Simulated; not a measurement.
Reaction (ligand exchange at a Ga–N bond): `[NH2][Ga]([OH])[OH]` + CH₃OH → `C[O][Ga]([OH])[OH]` + NH₃

Program: an electronic-structure code. Geometries: PBE0-D4/def2-TZVP. ΔE: electronic, gas phase. CCSD(T)/CBS is the MP2 limit (def2-TZVPP, def2-QZVPP) plus CCSD(T) − MP2 in def2-TZVPP, frozen cores. This one scheme is used for every species. DFT in def2-TZVPP. For Ga outer-core shells are correlated without core-valence functions, which leaves a few kJ/mol of doubt a bond. Scalar relativity is left out up to krypton. Each species was taken in one conformer, which may not be the lowest.

| level | ΔE (kJ/mol) |
| --- | --- |
| r2SCAN-D4 | -19.8 |
| PBE0 | -13.7 |

Task: What does CCSD(T)/CBS give? (Estimate.)

Result: The calculation gave: -14.9 kJ/mol. The listed levels differ from it by -4.9, 1.2 kJ/mol.

Largest T1 diagnostic among the species: 0.014.

In def2-TZVPP, CCSD(T) changes the Hartree–Fock value by −3.1 kJ/mol (the triples alone add −1.4 kJ/mol) and MP2 changes it by −3.1 kJ/mol.

CCSD(T)/CBS has its own doubt, a few kJ/mol and more with outer-core shells, so smaller differences from it don't rank the levels.

Wall times of runs on species here (4 to 10 atoms): PBE0-D4/def2-TZVPP single point (4 runs), 0.46 to 4.5 s each on 2 to 4 threads; CCSD(T)/def2-QZVPP single point (2 runs), 10 to 87 s each on 2 threads. The processor was AMD EPYC 7R13 (where recorded). Some hosts were shared with other jobs. The program was a development build.
